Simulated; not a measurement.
All-electron atom: Cm II in [Rn] 5f7 6f2 (not the ground configuration). All-electron calculation, scalar-relativistic Kohn-Sham, exchange-only r2SCAN, spin-unpolarised, spherical densities, finite nucleus; meta-GGA in the generalised Kohn-Sham scheme; Fermi nuclear charge, rms radius 5.8153 fm. Program: a radial shooting solver on a logarithmic mesh with Libxc functionals.

Normalised radial functions P(r) = r R(r), r in bohr:

r	5d	5f
0.002053	0.0002	0.0000
0.002872	0.0005	0.0000
0.004052	0.0013	0.0000
0.00567	0.0032	0.0000
0.007998	0.0076	0.0001
0.01128	0.0181	0.0003
0.01579	0.0406	0.0009
0.02227	0.0881	0.0029
0.03141	0.1767	0.0089
0.04396	0.3112	0.0253
0.062	0.4653	0.0670
0.08746	0.5138	0.1557
0.1224	0.2778	0.2987
0.1726	-0.2822	0.4577
0.2416	-0.7239	0.4898
0.3408	-0.4183	0.2311
0.4807	0.5873	-0.3068
0.6726	1.2795	-0.8111
0.9488	1.0695	-0.9772
1.338	0.4699	-0.7894
1.873	0.1156	-0.4810
2.642	0.0129	-0.2156
3.726	0.0005	-0.0674
5.214	0.0000	-0.0132
7.355	0.0000	-0.0012
10.29	0.0000	0.0000
14.52	0.0000	0.0000
20.48	0.0000	0.0000

5d: eigenvalue -137.67 eV, 2 radial nodes at r = 0.147, 0.398 bohr, <r> = 0.805 bohr, 90 % of the charge inside 1.17 bohr. 5f: eigenvalue -20.453 eV, 1 radial node at r = 0.401 bohr, <r> = 1.20 bohr, 90 % of the charge inside 1.92 bohr.

Time and hardware: the calculation behind this took 0.59 s on one thread (processor not recorded).
